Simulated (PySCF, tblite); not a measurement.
Isomers of C7H9O (doublet state). Computed values, GFN2-xTB/tblite, gas phase, harmonic and unscaled. This tight-binding method is rough: wavenumbers can miss measured ones by several per cent, in bad cases by 10 to 20. One conformer each. Open shells enter through the occupations alone, without spin polarisation, and single modes of such species can be off by tens of per cent.

Electronic energies: B3LYP/pcH-1 single points on the GFN2-xTB geometries (PySCF, gas phase).

```tsv
SMILES	electronic energy, lowest = 0 (kcal/mol)
C=CC1(C=C)[CH]CO1	70.3
C=[C][C@@]1(C=C)CCO1	76.0
C=C[C]1CCCC1=O	0.0
CCO[C]1C=CC=C1	16.9
C=C(C)[C]1C=CCO1	15.5
[CH2]C1=CC=C(OC)C1	19.0
CC1=CC(O)=C[CH]C1	3.5
[CH2][C@@H](C=C)/C=C\C=O	49.1
```

How do GFN2-xTB zero-point energies change the relative energies?

| SMILES | ZPE (kcal/mol) | of it from modes above 1550 cm⁻¹ | electronic (kcal/mol) | with ZPE, lowest = 0 (kcal/mol) | lowest mode (cm⁻¹) | rings |
| --- | --- | --- | --- | --- | --- | --- |
| C=C[C]1CCCC1=O | 86.9 | 41.3 | 0.0 | 0.0 | 95 | 1 |
| CC1=CC(O)=C[CH]C1 | 86.3 | 41.5 | 3.5 | 3.0 | 101 | 1 |
| C=C(C)[C]1C=CCO1 | 86.0 | 41.4 | 15.5 | 14.6 | 92 | 1 |
| CCO[C]1C=CC=C1 | 86.9 | 39.5 | 16.9 | 16.9 | 79 | 1 |
| [CH2]C1=CC=C(OC)C1 | 86.0 | 41.4 | 19.0 | 18.1 | 86 | 1 |
| [CH2][C@@H](C=C)/C=C\C=O | 82.8 | 46.3 | 49.1 | 45.0 | 33 | 0 |
| C=CC1(C=C)[CH]CO1 | 83.9 | 44.1 | 70.3 | 67.3 | 57 | 1 |
| C=[C][C@@]1(C=C)CCO1 | 84.2 | 43.8 | 76.0 | 73.4 | 43 | 1 |

The zero-point energies span 4.1 kcal/mol, from `[CH2][C@@H](C=C)/C=C\C=O` to `CCO[C]1C=CC=C1`. The order is unchanged.

And how do the electronic energies of GFN2-xTB itself compare?

`C=C[C]1CCCC1=O` 2.9; `CC1=CC(O)=C[CH]C1` 0.0; `C=C(C)[C]1C=CCO1` 8.9; `CCO[C]1C=CC=C1` 7.6; `[CH2]C1=CC=C(OC)C1` 9.5; `[CH2][C@@H](C=C)/C=C\C=O` 71.6; `C=CC1(C=C)[CH]CO1` 71.7; `C=[C][C@@]1(C=C)CCO1` 74.7 kcal/mol, lowest = 0. Against the energies above, taken from the same isomer `C=C[C]1CCCC1=O`, the largest difference is 19.6 kcal/mol.

What do entropy and thermal enthalpy add at 298.15 K and 1 bar (rigid rotor, harmonic oscillator, one conformer each)?

```
                  SMILES  point group  symmetry number  S (cal/(mol K))  H − H(0) (kcal/mol)  ZPE + H − H(0) − TS (kcal/mol)
          C=C[C]1CCCC1=O           C1                1             87.7                 5.50                            66.2
       CC1=CC(O)=C[CH]C1           Cs                1             88.1                 5.64                            65.7
        C=C(C)[C]1C=CCO1           Cs                1             88.2                 5.64                            65.3
          CCO[C]1C=CC=C1           C1                1             88.0                 5.52                            66.2
      [CH2]C1=CC=C(OC)C1           Cs                1             88.0                 5.65                            65.3
[CH2][C@@H](C=C)/C=C\C=O           C1                1             99.3                 6.78                            60.0
       C=CC1(C=C)[CH]CO1           C1                1             92.7                 6.13                            62.4
    C=[C][C@@]1(C=C)CCO1           C1                1             94.5                 6.21                            62.3
```

S holds R ln(2S + 1) for the spin.

Wall time of the runs with 17 atoms in the input: PySCF (8 runs), 64 to 96 s each. They ran on one thread of various Arm Neoverse and Intel Xeon processors. The hosts were shared with other jobs, which can slow a run.
